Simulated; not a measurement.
Reaction: SrCl2 (SMILES [Cl][Sr][Cl]) → SrCl2+ (parent SMILES [Sr]([Cl])[Cl], doublet) + e-
Each species at its own B3LYP-D3(BJ)/def2-TZVP minimum. In the cation's minimum the two chlorines have drawn together into a Cl2- unit bound side-on to Sr2+, so the parent SMILES doesn't show its bonding.

Quantity: adiabatic ionisation energy (electronic), in eV. Radicals and triplets start from unrestricted determinants; spin-orbit coupling is neglected. Correlated methods leave the cores frozen (noble-gas shells, and filled d and f shells in the p block). Past Kr the def2 sets carry scalar-relativistic core potentials. CBS(X,Y): correlation extrapolated as X^-3, Hartree-Fock from the larger set. A bracket is a step between two methods taken in the basis named. The UHF reference of Cl2Sr+ (parent SMILES [Cl][Sr][Cl], doublet) is spin-contaminated (<S^2> up to 0.03 over the pure value in the sets run). The spin of Cl2Sr+ (parent SMILES [Cl][Sr][Cl], doublet) was assumed, and the state is the lowest solution found for it.

CCSD(T)/CBS(def2-TZVPP,def2-QZVPP) + [CCSDT(Q) - CCSD(T)]/def2-TZVPP gives 9.38 eV.

Question: How far off this value is PBE/def2-TZVPD, in which direction, and how far these levels: r2SCAN/def2-TZVPD, B3LYP/def2-TZVPD, PBE0/def2-TZVPD, wB97M-V/def2-TZVPD, B2PLYP/def2-TZVPD, CCSD(T)/CBS(def2-TZVPP,def2-QZVPP)?

Answer: PBE gives 8.91 eV, 0.47 eV below it. Differences of the others: r2SCAN/def2-TZVPD -0.38; B3LYP/def2-TZVPD -0.21; PBE0/def2-TZVPD -0.27; wB97M-V/def2-TZVPD -0.11; B2PLYP/def2-TZVPD -0.20; CCSD(T)/CBS(def2-TZVPP,def2-QZVPP) 0.01 eV.
